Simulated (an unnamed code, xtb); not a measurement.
One start relaxed at several levels (xtb for GFN2-xTB, else the unnamed code in def2-TZVPD with def2 ECPs; the unnamed code runs restricted): [HfH3(OH)2]−, start shape: pentagonal planar.

```xyz
8

Hf    -0.5793     0.2465     0.0255
H     -0.6858     1.7320    -1.3380
H     -2.4358     1.0364     0.1071
H     -1.6201    -0.7508     1.4394
O      0.8401    -1.3987     0.9523
H      0.8147    -2.2600     0.5070
O      1.5155     0.3965    -1.0559
H      2.1508     0.9983    -0.6374
```
Charge -1, spin multiplicity 1.

Bonds are judged by distance (1.2 times the sum of covalent radii, 1.32 for bridging hydrogen, 1.5 where pieces are held stiffly; atoms across a flat four-ring of two O, N, S or halogen bridges, and doubly bridged s-block atoms, are not joined).

| level | first stationary point | lowering from it (kcal/mol) | final structure | point group | Hf–O bonds (Å) | O–H bonds (Å) | Hf–H bonds (Å) | lowest mode (cm⁻¹) | rough cost (core-s, shared machine) |
|---|---|---|---|---|---|---|---|---|---|
| GFN2-xTB | minimum | 0.0 | same bonds, trigonal bipyramidal, trans O/O | C2 | 2.065 | 0.962 | 1.894 to 1.930 | 114 | - |
| PBE | minimum | 0.0 | same bonds, five-coordinate with largest angles of 146° and 136° | C1 | 2.002 to 2.010 | 0.967 to 0.972 | 1.933 to 1.942 | 58 | 200 |
| PBE0 | minimum | 0.0 | (withheld) | C1 | (withheld) | (withheld) | (withheld) | 71 | 300 |

**Question.** Estimate the withheld PBE0 entries.

**Answer.** 
- PBE0, final structure: same bonds, five-coordinate with largest angles of 147° and 136°
- PBE0, Hf–O bonds (Å): 1.987 to 2.001
- PBE0, O–H bonds (Å): 0.955 to 0.959
- PBE0, Hf–H bonds (Å): 1.927 to 1.939

Spin–orbit coupling is left out, which matters for heavy atoms.
GFN2-xTB: Another start of this set ends 0.46 kcal/mol lower at this level (trigonal bipyramidal, trans O/O; that end against this one: another conformation or arrangement; C2v).
PBE: Another start of this set ends 1.06 kcal/mol lower at this level (distorted trigonal bipyramidal, trans O/O; that end against this one: sorted bond angles differing by up to 53°; H–O–Hf–O torsions 0° against 157/180°; C2v).
PBE0: Another start of this set ends 0.37 kcal/mol lower at this level (distorted trigonal bipyramidal, trans O/O; that end against this one: sorted bond angles differing by up to 54°; H–O–Hf–O torsions 0° against 141/180°; C2v).
